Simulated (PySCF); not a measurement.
A side-by-side comparison of computed properties.

First species: C₇H₁₁FS₂.
SMILES: `C[C@@H](C(C)=S)/C(=C/F)SC`

Second species: C₆H₁₁OPSi.
SMILES: `C=CC(=C)[Si@@]1(P)CCO1`

Levels: PBE0/pcSseg-1 for dipole moment, HOMO energy, LUMO energy and HOMO–LUMO gap; GFN2-xTB for rotational constant A and rotational constant C. Geometries: GFN2-xTB. All species are isolated and taken at one optimised geometry, non-relativistic unless stated; the electronic structure was computed with PySCF and density fitting.

The conformers computed, where there is a choice (atom-mapped SMILES and torsion angles):
- `[CH3:1][S:2]/[C:3](=[CH:4]\[F:5])[C@@H:6]([CH3:7])[C:8]([CH3:9])=[S:10]`: C1–S2–C3–C4 -2°, S2–C3–C6–C7 120°, C3–C6–C8–C9 78°
- `[CH2:1]=[CH:2][C:3](=[CH2:4])[Si@@:5]1([PH2:6])[CH2:7][CH2:8][O:9]1`: C1–C2–C3–C4 176°, C2–C3–Si5–P6 -55°, H–P6–Si5–C3 -3°, H–P6–Si5–C3 -96°

(1) Which of the two has the higher LUMO energy, and by how much?

(2) Which of the two has the higher HOMO–LUMO gap, and by how much?

(3) Which has the higher rotational constant A?

(4) Which has the higher rotational constant C?

(5) Which has the higher HOMO energy?

(6) Which has the higher dipole moment?

Results:

(1) The second: -1.21 eV against -2.00 eV, a difference of 0.79 eV.

(2) The second: 5.87 eV against 4.31 eV, a difference of 1.56 eV.

(3) The first: 1.497 GHz against 1.349 GHz, a difference of 0.148 GHz.

(4) The second: 0.772 GHz against 0.550 GHz, a difference of 0.222 GHz.

(5) The first: -6.31 eV against -7.08 eV, a difference of 0.77 eV.

(6) The first: 2.31 D against 1.64 D, a difference of 0.67 D.

On the first: The dipole matches unit charges of opposite sign 0.48 Å apart (1 e·Å = 4.8032 D).

On the second: The dipole equals about 5.5 × 10⁻³⁰ C·m (1 D = 3.33564 × 10⁻³⁰ C·m).

Cost: of two timed runs behind this (PBE0/pcSseg-1 NMR shielding; inputs of 20 to 21 atoms), the shorter took 63 s of wall time and the longer 82 s, on one thread of Arm Neoverse V1 or Intel Xeon Platinum 8259CL. The hosts were shared with other jobs.
